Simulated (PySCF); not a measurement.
From results back to the method.

Species: CH7B2P.
SMILES: `BCBP`

The closed-shell ground state was solved 7 times with PySCF (density fitting, gas phase), always in the pcSseg-2 basis (249 functions), with these functionals: B97-2, BHandHLYP, BLYP, HF, LC-wPBE, mPW1PW91 and wB97X-D. The structure is a single PBE0-D3(BJ)/def2-SVP conformer in the gas phase; no vibrational or solvent corrections.

```json
{"row": "P", "total energy (Eh)": "-433.3269", "HOMO (eV)": "-6.20", "LUMO (eV)": "-2.81", "dipole (D)": "1.43"}
{"row": "Q", "total energy (Eh)": "-433.3784", "HOMO (eV)": "-7.14", "LUMO (eV)": "-2.04", "dipole (D)": "1.46"}
{"row": "R", "total energy (Eh)": "-433.3813", "HOMO (eV)": "-7.40", "LUMO (eV)": "-2.05", "dipole (D)": "1.45"}
{"row": "S", "total energy (Eh)": "-433.3306", "HOMO (eV)": "-8.29", "LUMO (eV)": "-1.03", "dipole (D)": "1.41"}
{"row": "T", "total energy (Eh)": "-432.0651", "HOMO (eV)": "-9.73", "LUMO (eV)": "1.36", "dipole (D)": "1.50"}
{"row": "U", "total energy (Eh)": "-433.3587", "HOMO (eV)": "-9.18", "LUMO (eV)": "-0.23", "dipole (D)": "1.47"}
{"row": "V", "total energy (Eh)": "-433.2140", "HOMO (eV)": "-9.95", "LUMO (eV)": "0.15", "dipole (D)": "1.51"}
```

Question: Which functional belongs to which row?

Answer: P = BLYP, Q = B97-2, R = mPW1PW91, S = BHandHLYP, T = HF, U = wB97X-D, V = LC-wPBE. By rising HOMO–LUMO gap: BLYP (GGA) 3.39 eV; B97-2 (global hybrid, 21 % exact exchange) 5.10 eV; mPW1PW91 (global hybrid, 25 % exact exchange) 5.35 eV; BHandHLYP (global hybrid, 50 % exact exchange) 7.26 eV; wB97X-D (range-separated hybrid) 8.95 eV; LC-wPBE (range-separated hybrid) 10.10 eV; HF (all exact exchange) 11.09 eV. Total energies of different functionals aren't bounds to one another; each is stationary for its own functional.

Conformer computed: `[BH2:1][CH2:2][BH:3][PH2:4]`: B1–C2–B3–P4 103°, H–P4–B3–C2 146°, H–P4–B3–C2 42°.

Note: wB97X-D ran without an empirical dispersion term, which enters the total energy and its gradient alone.

Wall times with 11 atoms in the input: HF/pcSseg-2 NMR shielding, 13 s; BHandHLYP/pcSseg-2 NMR shielding, 22 s; B97-2/pcSseg-2 NMR shielding, 22 s; mPW1PW91/pcSseg-2 NMR shielding, 23 s; wB97X-D/pcSseg-2 NMR shielding, 30 s; BLYP/pcSseg-2 NMR shielding, 32 s; LC-wPBE/pcSseg-2 NMR shielding, 38 s. They ran on one thread of Arm Neoverse V1. Each time covers all that its run computed. The hosts were shared with other jobs, which can slow a run.
